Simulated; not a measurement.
Zn5+, 25 electrons, occupied as [Ar] 3d7 (the NIST ground configuration). Calculated with a radial shooting solver on a logarithmic mesh with Libxc functionals: Dirac Kohn-Sham, exchange-only PBE, spin-unpolarised, spherical densities, point nucleus; open shells fill j = l - 1/2 first.

Unscreened Slater integrals over Kohn-Sham orbitals (hartree). Large and small components are both included. Empty in this configuration: 4s1/2.

| integral | value |
|---|---|
| F0(3d5/2,3d5/2) | 1.2414 |
| F2(3d5/2,3d5/2) | 0.59165 |
| F4(3d5/2,3d5/2) | 0.37161 |
| F0(3d5/2,3d3/2) | 1.2443 |
| F2(3d5/2,3d3/2) | 0.59285 |
| G2(3d5/2,3d3/2) | 0.59206 |
| G4(3d5/2,3d3/2) | 0.37187 |
| F0(3d5/2,3p3/2) | 1.2689 |
| F2(3d5/2,3p3/2) | 0.60986 |
| G1(3d5/2,3p3/2) | 0.74363 |
| G3(3d5/2,3p3/2) | 0.45870 |
| F0(3d5/2,3p1/2) | 1.2774 |
| G3(3d5/2,3p1/2) | 0.46237 |
| F0(3d5/2,4s1/2) | 0.64458 |
| G2(3d5/2,4s1/2) | 0.069416 |
| F0(3d3/2,3d3/2) | 1.2471 |
| F2(3d3/2,3d3/2) | 0.59407 |
| F0(3d3/2,3p3/2) | 1.2718 |
| F2(3d3/2,3p3/2) | 0.61086 |
| G1(3d3/2,3p3/2) | 0.74404 |
| G3(3d3/2,3p3/2) | 0.45901 |
| F0(3d3/2,3p1/2) | 1.2804 |
| G1(3d3/2,3p1/2) | 0.75211 |
| F0(3d3/2,4s1/2) | 0.64499 |
| G2(3d3/2,4s1/2) | 0.068885 |
| F0(3p3/2,3p3/2) | 1.3086 |
| F2(3p3/2,3p3/2) | 0.65665 |
| F0(3p3/2,3p1/2) | 1.3174 |
| G2(3p3/2,3p1/2) | 0.66011 |
| F0(3p3/2,4s1/2) | 0.65028 |
| G1(3p3/2,4s1/2) | 0.052594 |
| F0(3p1/2,3p1/2) | 1.3263 |
| F0(3p1/2,4s1/2) | 0.65139 |
| G1(3p1/2,4s1/2) | 0.052182 |
| F0(4s1/2,4s1/2) | 0.51590 |

Cost: the calculation behind this took 0.08 s (wall time) on one thread (processor not recorded).
